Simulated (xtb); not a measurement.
C₄H₅, charge -1, singlet, at a GFN2-xTB geometry.

xtb was given this input:
```
$ xtb mol.xyz --gfn 1 --chrg -1 --json

# file mol.xyz
9

C     -0.02689703     0.01898413     2.00101260
C     -0.00904766    -0.04049079     0.66114669
C      0.00789498    -0.42450959    -0.53346907
C      0.02444904     0.23607485    -1.86598431
H     -0.95631018     0.02398960     2.57125672
H      0.88696065     0.03044252     2.59575182
H     -0.01375398     1.34661131    -1.85047335
H      0.93433358    -0.04072948    -2.41968026
H     -0.82962597    -0.10066542    -2.47309051
```

### Question
What HOMO-LUMO gap does GFN1-xTB (xtb 6.7.1) give?

### Answer
4.02 eV

### Question
Predict the Mulliken partial charges (not CM5) in atom order from GFN1-xTB.

### Answer
C1 -0.37, C2 -0.02, C3 -0.41, C4 -0.02, H5 -0.04, H6 -0.04, H7 -0.04, H8 -0.04, H9 -0.04

### Question
Give the total energy at the level GFN1-xTB.

### Answer
-11.244876 Ha
